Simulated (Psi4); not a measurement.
BaCl$_{2}$, triplet, at a GFN2-xTB geometry (such geometries of metal compounds can be far from the true shape) (a higher spin typed on purpose: for a closed-shell molecule this is an excited state) (core potentials on Ba). Base run: PBE/def2-TZVPD run with Psi4.

Psi4 was given this input:
```
memory 2 GB

molecule {
0 3
Ba    0.44788765    0.54476620    0.61738623
Cl    0.18854736   -0.67339810   -1.88635475
Cl   -1.66394199   -1.12112585   -0.14738811
}

set {
  basis def2-tzvpd
  reference uks
}

energy('pbe')
print_variables()
```

The base run was repeated with changes; each row names its change, and settings that it needs were set with it.

```tsv
change	ΔE vs base (mEh)	basis functions	orbitals kept	dipole (D)	SCF cycles
base	0.000	132	132	3.43	10
s_orthogonalization = partialcholesky	0.000	132	132	3.43	10
s_tolerance = 1e-5 (with s_orthogonalization canonical)	0.000	132	132	3.43	10
puream = off	-4.034	150	150	3.40	10
s_tolerance = 1e-4 (with s_orthogonalization canonical)	0.000	132	132	3.43	10
s_tolerance = 1e-2 (with s_orthogonalization canonical)	0.444	132	130	3.40	10
s_orthogonalization = symmetric	0.000	132	132	3.43	10
s_tolerance = 1e-6 (with s_orthogonalization canonical)	0.000	132	132	3.43	10
s_tolerance = 1e-3 (with s_orthogonalization canonical)	0.000	132	132	3.43	10
```

Open shells are given as the SCF converged; they aren't shown to be the lowest states, and a large step between rows can be another state.
